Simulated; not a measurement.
FH4SbSi (`F[SiH2][SbH2]`). Total charge 0; spin multiplicity 1. Sb: def2 effective core potential.

```
atom   x (Å)   y (Å)   z (Å)
  F1  -0.948   1.990   0.291
 Si2  -0.797   0.391   0.255
 Sb3   1.248  -0.210  -1.182
  H4  -0.696  -0.076   1.660
  H5  -2.026  -0.166  -0.368
  H6   2.279  -0.073   0.173
  H7   0.938  -1.855  -0.828
```

Q: List the harmonic frequencies (cm⁻¹, unscaled) at PBE0-D4/def2-TZVP. (Estimate.)

A: the program gave: 91, 147, 309, 397, 511, 601, 730, 827, 849, 877, 945, 1956, 1968, 2217, 2234.

Q: Is this a minimum?

A: Yes, all 15 modes are real.

Q: Give the ideal-gas thermochemistry at 298.15 K and 1 bar (rigid rotor, harmonic oscillator; point group C1, symmetry number 1).

A: Zero-point energy 87.7 kJ/mol; H(298) − E = 105.0 kJ/mol; entropy 328.6 J/(mol·K), of which translation 173.1, rotation 110.8, vibration 44.7; G(298) − E = 7.1 kJ/mol. Modes under 100 cm⁻¹ are hindered rotations or soft bends, so the harmonic entropy is rough.

Q: And at 400, 500, 600, 800 and 1000 K?

A: 
```
T (K)  H − E (kJ/mol)  S (J/mol/K)  G − E (kJ/mol)
  400           114.3        355.4           -27.8
  500           124.6        378.2           -64.5
  600           135.8        398.5          -103.4
  800           160.1        433.4          -186.7
 1000           186.4        462.7          -276.4
```

Wall-clock times of runs on this molecule (7 atoms): PBE0-D4/def2-TZVP relaxation, 22 s; PBE0-D4/def2-TZVP vibrational analysis, 88 s. They ran on 2 threads of Arm Neoverse V1. The hosts were shared, so the times are rough. The program was a development build.
